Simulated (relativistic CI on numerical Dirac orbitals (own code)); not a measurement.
# Inner-shell lines of Pa⁵⁵⁺

Calculated at this level of theory: Dirac-Coulomb-Breit CI, KLI orbitals optimised for each configuration, model QED, unscaled Slater integrals (own radial code, finite nucleus).

Configurations in the expansion (outside the closed core [Ar] 4s2 4p6): 3d10, 3d9 4f, 3d9 5p, 3d9 5f. Levels of other configurations are missing.

The table holds the strongest lines. The upper levels have an inner-shell vacancy. Auger decay, open to those above the ionisation limit, is not computed, and radiative decays to configurations outside the model are missing too. Absolute energies can be off by a few tenths of a per cent, so close lines can change order. LS names give the leading component, which can be well under half, for lower levels too. Brackets number the levels in order of energy.

```tsv
λ (Å)	Upper	Lower	A (s⁻¹)	gA (s⁻¹)
3.62704	3d9 4f 3P°_1 [3]	3d10 1S_0 [1]	1.70e+11	5.10e+11
3.5726	3d9 4f 3D°_1 [13]	3d10 1S_0 [1]	5.56e+14	1.67e+15
3.41857	3d9 4f 1P°_1 [21]	3d10 1S_0 [1]	8.57e+14	2.57e+15
2.88232	3d9 5p 1P°_1 [26]	3d10 1S_0 [1]	7.88e+12	2.36e+13
2.85046	3d9 5p 3D°_1 [29]	3d10 1S_0 [1]	8.17e+12	2.45e+13
2.77011	3d9 5p 3P°_1 [31]	3d10 1S_0 [1]	1.10e+12	3.30e+12
2.72568	3d9 5f 3P°_1 [35]	3d10 1S_0 [1]	1.62e+11	4.87e+11
2.71164	3d9 5f 1P°_1 [45]	3d10 1S_0 [1]	3.18e+14	9.53e+14
2.61806	3d9 5f 1P°_1 [51]	3d10 1S_0 [1]	3.01e+14	9.03e+14
```

The run behind this needed 0.31 s of wall time on one thread (processor not recorded).
